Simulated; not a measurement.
Values are calculated unless marked as measured or tabulated.
Cd4+, configuration [Kr] 4d8.

Level of theory: scalar-relativistic Kohn-Sham, PBE, spin-unpolarised, spherical densities, point nucleus (a radial shooting solver on a logarithmic mesh with Libxc functionals).

Energy parts (hartree):
part                        energy
total                  -5590.30016
kinetic                 5817.48775
electron-nucleus      -13429.20212
Hartree                 2173.97732
exchange-correlation    -152.56310

Orbitals (lengths in bohr, moments of r in powers of bohr):
orbital  occ.  eigenvalue (hartree)     <r^2>  <1/r>
1s          2             -976.8398  0.001250  50.64
2s          2             -146.7605   0.02043  11.52
2p          6             -131.8937   0.01611  11.11
3s          2             -28.99801    0.1468  4.063
3p          6             -24.12142    0.1479  3.870
3d         10             -16.49310    0.1332  3.643
4s          2              -5.86110    0.8579  1.586
4p          6              -4.41044     1.015  1.439
4d          8              -2.29761     1.555  1.148

The highest occupied level is 4d at -62.521 eV. The density falls to 0.001 e/bohr^3 at r = 2.86 bohr. Summed over all electrons, <r^2> = 22.90 bohr^2, which gives a Langevin (diamagnetic) susceptibility term of -18.1 x 10^-6 cm^3/mol.

Cost: the run behind this took 0.14 s of wall time on one thread (processor not recorded).
